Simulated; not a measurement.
**Molecular dynamics of H7N3Si**

input.yaml

```yaml
crystal:
  periodic: [false, false, false]
  atoms:
    - { symbol: Si, position_ang: [-0.267073, 0.057818, 0.373937] }
    - { symbol: H, position_ang: [0.907052, 0.035107, 1.541556] }
    - { symbol: "N", position_ang: [1.667477, -0.040621, 0.354031] }
    - { symbol: H, position_ang: [2.157086, -0.914591, 0.15515] }
    - { symbol: H, position_ang: [2.223228, 0.771969, 0.080165] }
    - { symbol: "N", position_ang: [-0.588939, 1.418855, -0.686414] }
    - { symbol: H, position_ang: [-1.40238, 1.305343, -1.284343] }
    - { symbol: H, position_ang: [-0.616927, 2.340215, -0.263052] }
    - { symbol: "N", position_ang: [-0.884148, -1.311764, -0.503467] }
    - { symbol: H, position_ang: [-1.078387, -2.172752, -0.009849] }
    - { symbol: H, position_ang: [-0.582288, -1.489579, -1.457413] }
basis:
  gaussian: { orbitals: "6-31G*" }
hamiltonian:
  xc: b3lyp
  dispersion: d4
md:
  timestep: 0.5
  n_steps: 200
  ensemble: nve
  temperature: 100.0
  initial_velocities: maxwell_boltzmann
  seed: 2072
```

Launched with:

```bash
$ dft run input.yaml --threads 1 --pin off --max-ram 2048MiB --backend cpu --events-out ev --progress --plain --runs-dir out
```

It starts at the highest image of a converged band. Of that band: Neighbouring images differ by up to 2.1 eV, so the band resolves the path poorly. A vibrational analysis at the climbing image gives 3 clearly imaginary modes (1539i, 132i, 93i cm⁻¹): a point of higher order, so a lower path passes nearby.

Output, in part (step lines, the closing report, with atoms numbered from 0):

```
md step     0: t =     0.00 fs  T =   100.0 K  F+E_penalty+E_count = -12460.85931954 eV  E_kin = 0.116334 eV  conserved = -12460.74298554 eV  (26 SCF iters)
md step     1: t =     0.50 fs  T =    97.4 K  F+E_penalty+E_count = -12460.85623274 eV  E_kin = 0.113323 eV  conserved = -12460.74291012 eV  (30 SCF iters)
md step     2: t =     1.00 fs  T =    90.3 K  F+E_penalty+E_count = -12460.84774755 eV  E_kin = 0.105037 eV  conserved = -12460.74271037 eV  (30 SCF iters)
md step     3: t =     1.50 fs  T =    81.2 K  F+E_penalty+E_count = -12460.83696440 eV  E_kin = 0.094494 eV  conserved = -12460.74247059 eV  (24 SCF iters)
md step     4: t =     2.00 fs  T =    73.3 K  F+E_penalty+E_count = -12460.82760235 eV  E_kin = 0.085308 eV  conserved = -12460.74229410 eV  (24 SCF iters)
md step     5: t =     2.50 fs  T =    68.9 K  F+E_penalty+E_count = -12460.82240147 eV  E_kin = 0.080147 eV  conserved = -12460.74225469 eV  (24 SCF iters)
md step     6: t =     3.00 fs  T =    68.4 K  F+E_penalty+E_count = -12460.82198720 eV  E_kin = 0.079627 eV  conserved = -12460.74235978 eV  (24 SCF iters)
md step     7: t =     3.50 fs  T =    70.7 K  F+E_penalty+E_count = -12460.82475805 eV  E_kin = 0.082212 eV  conserved = -12460.74254636 eV  (24 SCF iters)
[... lines left out ...]
Total energy: -12462.20319911 eV, -457.9775203824 hartree
Atom 0 at    -1.356971     0.136093     0.324839 Å, force     0.446661    -0.523145    -0.317368 eV/Å
Atom 1 at     3.458639     0.031633    -0.823855 Å, force     0.350328     0.122697    -0.918741 eV/Å
Atom 2 at     2.952117    -0.149365     0.013433 Å, force    -1.510902    -0.136042     1.170177 eV/Å
Atom 3 at     2.200693    -0.876985    -0.172187 Å, force     1.054895     1.674775     0.422548 eV/Å
Atom 4 at     2.575126     0.769848     0.371911 Å, force     0.060759    -1.642908    -0.636529 eV/Å
Atom 5 at    -0.379600     1.367352    -0.392322 Å, force     0.032021    -0.002852    -0.132855 eV/Å
Atom 6 at     0.386612     1.431893    -1.073354 Å, force    -0.432432    -0.218342     0.410627 eV/Å
Atom 7 at    -0.836113     2.246352    -0.224277 Å, force     0.246775     0.750607    -0.184855 eV/Å
Atom 8 at    -0.589464    -1.315471    -0.263678 Å, force    -0.336595    -0.236950     0.518132 eV/Å
Atom 9 at    -0.933499    -2.179391     0.161690 Å, force     0.311916     0.156530    -0.351580 eV/Å
Atom 10 at     0.267798    -1.450260    -0.795594 Å, force    -0.223425     0.055629     0.020444 eV/Å
Dipole moment:     0.125696     0.106168    -0.468996 e Å
```

The steps, from the saved trajectory:

| time (fs) | T (K) | potential energy less start (eV) | conserved less start (meV/atom) |
| --- | --- | --- | --- |
| 0 | 100 | 0.000 | 0.00 |
| 3 | 68 | 0.037 | 0.06 |
| 6 | 64 | 0.043 | 0.06 |
| 9 | 178 | -0.090 | 0.07 |
| 12 | 555 | -0.529 | -0.06 |
| 15 | 838 | -0.858 | 0.04 |
| 18 | 887 | -0.916 | -0.01 |
| 21 | 984 | -1.028 | 0.03 |
| 24 | 1104 | -1.168 | -0.03 |
| 27 | 1209 | -1.295 | -0.41 |
| 30 | 930 | -0.963 | 0.19 |
| 33 | 1203 | -1.288 | -0.48 |
| 36 | 1248 | -1.342 | -0.55 |
| 39 | 921 | -0.953 | 0.22 |
| 42 | 1227 | -1.317 | -0.53 |
| 45 | 1247 | -1.340 | -0.46 |
| 48 | 1043 | -1.096 | 0.14 |
| 51 | 1229 | -1.317 | -0.30 |
| 54 | 1046 | -1.099 | 0.13 |
| 57 | 1046 | -1.101 | -0.01 |
| 60 | 1051 | -1.106 | 0.01 |
| 63 | 1016 | -1.065 | 0.06 |
| 66 | 977 | -1.023 | -0.24 |
| 69 | 736 | -0.739 | 0.10 |
| 72 | 860 | -0.885 | -0.05 |
| 75 | 972 | -1.017 | -0.26 |
| 78 | 789 | -0.800 | 0.09 |
| 81 | 983 | -1.029 | -0.20 |
| 84 | 1129 | -1.200 | -0.27 |
| 87 | 966 | -1.007 | 0.04 |
| 90 | 1108 | -1.175 | -0.20 |
| 93 | 1183 | -1.260 | -0.06 |
| 96 | 1271 | -1.364 | -0.15 |
| 99 | 1202 | -1.283 | -0.04 |

The run went to its last step. The conserved energy stayed within 0.57 meV per atom of its start (net change -0.27 meV per atom), so the integration is sound. The kinetic energy rose, since the run started high on the potential surface and went downhill. It ends in pieces (H3N + H4N2Si), so much of that is their flight and rotation, not heat. A run of 0.1 ps of so small a system gives no equilibrium averages. The orbitals stay closed-shell, which can raise the energy where a bond breaks towards radicals; this wasn't checked here.

Between its relaxed ends the band would form H2–N3 and break Si1–H2, Si1–N3. These pairs go: H2–N3 1.41 → 1.00 Å, Si1–H2 1.66 → 4.95 Å, Si1–N3 1.94 → 4.33 Å. In the last frame they stand as after the step (other bonds may differ from the relaxed reactants and products). It ends as H3N + H4N2Si. Pairs count as bonded within 1.25 times the sum of covalent radii (0.12 Å more for H–H).

Last frame:

```xyz
11
Properties=species:S:1:pos:R:3
Si -1.357 0.136 0.325
H 3.459 0.032 -0.824
N 2.952 -0.149 0.013
H 2.201 -0.877 -0.172
H 2.575 0.770 0.372
N -0.380 1.367 -0.392
H 0.387 1.432 -1.073
H -0.836 2.246 -0.224
N -0.590 -1.315 -0.264
H -0.933 -2.179 0.162
H 0.268 -1.450 -0.796
```

Time of the run: 5.4 min on 1 thread of AMD EPYC 9R45 (Zen 5), on a shared host, peak memory 0.17 GiB.
